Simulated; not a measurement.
Cf I, 98 electrons, occupied as [Rn] 5f10 7s2 (the NIST ground configuration).

All-electron calculation, Dirac Kohn-Sham, PBEsol, spin-unpolarised, spherical densities, finite nucleus; open shells are shared between the two j in proportion to 2j + 1; Fermi nuclear charge, rms radius 5.84 fm (estimated from 0.836 A^(1/3) + 0.57 fm). Program: a radial shooting solver on a logarithmic mesh with Libxc functionals.

Energy parts (hartree):
| part | energy |
|---|---|
| total | -33067.7512 |
| kinetic | 41965.8688 |
| electron-nucleus | -86731.1802 |
| Hartree | 12228.9612 |
| exchange-correlation | -531.4010 |

Orbitals (lengths in bohr, moments of r in powers of bohr; <r^-3> diverges for s and p1/2):
\begin{tabular}{lrrrrrr}
orbital & occ. & eigenvalue (hartree) & <r> & <r^-3> & <r^4> & <1/r> \\ \hline
1s1/2 & 2 & -4963.543 & 0.01241 & - & 1.393e-07 & 137.7 \\
2s1/2 & 2 & -950.0083 & 0.05118 & - & 0.00001826 & 35.36 \\
2p1/2 & 2 & -919.4796 & 0.04101 & - & 0.00001019 & 35.40 \\
2p3/2 & 4 & -726.0642 & 0.05209 & 44560 & 0.00002158 & 24.53 \\
3s1/2 & 2 & -244.5497 & 0.1337 & - & 0.0006480 & 12.77 \\
3p1/2 & 2 & -230.2975 & 0.1250 & - & 0.0005412 & 12.69 \\
3p3/2 & 4 & -185.0004 & 0.1448 & 11360 & 0.0009328 & 9.807 \\
3d3/2 & 4 & -162.4044 & 0.1244 & 2036 & 0.0005803 & 9.712 \\
3d5/2 & 6 & -153.5636 & 0.1301 & 1506 & 0.0006751 & 9.170 \\
4s1/2 & 2 & -64.49509 & 0.2888 & - & 0.01274 & 5.480 \\
4p1/2 & 2 & -57.88506 & 0.2859 & - & 0.01273 & 5.376 \\
4p3/2 & 4 & -45.69976 & 0.3241 & 3105 & 0.02067 & 4.386 \\
4d3/2 & 4 & -35.19897 & 0.3183 & 529.7 & 0.02088 & 4.212 \\
4d5/2 & 6 & -33.01140 & 0.3294 & 380.2 & 0.02376 & 4.021 \\
4f5/2 & 6 & -19.17215 & 0.3132 & 97.59 & 0.02275 & 3.778 \\
4f7/2 & 8 & -18.57256 & 0.3185 & 90.52 & 0.02419 & 3.706 \\
5s1/2 & 2 & -14.67260 & 0.5901 & - & 0.2121 & 2.479 \\
5p1/2 & 2 & -11.97101 & 0.6088 & - & 0.2466 & 2.369 \\
5p3/2 & 4 & -8.86748 & 0.6896 & 786.3 & 0.4064 & 1.991 \\
5d3/2 & 4 & -4.90030 & 0.7580 & 114.0 & 0.6413 & 1.771 \\
5d5/2 & 6 & -4.43912 & 0.7860 & 80.31 & 0.7439 & 1.695 \\
6s1/2 & 2 & -2.05246 & 1.306 & - & 5.285 & 1.030 \\
6p1/2 & 2 & -1.25789 & 1.460 & - & 8.768 & 0.9101 \\
6p3/2 & 4 & -0.78294 & 1.743 & 110.5 & 18.51 & 0.7410 \\
5f5/2 & 4.28571 & -0.18044 & 1.181 & 10.26 & 8.007 & 1.151 \\
7s1/2 & 2 & -0.14745 & 3.920 & - & 490.8 & 0.3191 \\
5f7/2 & 5.71429 & -0.12110 & 1.236 & 9.097 & 11.02 & 1.109 \\
\end{tabular}

The highest occupied level is 5f7/2 at -3.295 eV. The electron density at the nucleus is 1.026e+07 e/bohr^3. Summed over all electrons, <r^2> = 90.80 bohr^2, which gives a Langevin (diamagnetic) susceptibility term of -71.9 x 10^-6 cm^3/mol. The density falls to 0.001 e/bohr^3 at r = 5.08 bohr. For comparison, the ionisation energy in NIST's Atomic Spectra Database is 6.282 eV (measured). In exact Kohn-Sham theory the highest level is minus the ionisation energy, but local and semilocal functionals leave it too shallow, through self-interaction and a potential that decays too fast; potentials with the right tail come closer.

Beside tabulated values, note that spin-unpolarised runs miss the spin-polarisation part of the exchange energy of open shells.

Timing: the calculation behind this took 0.24 s of wall time on one thread (processor not recorded).
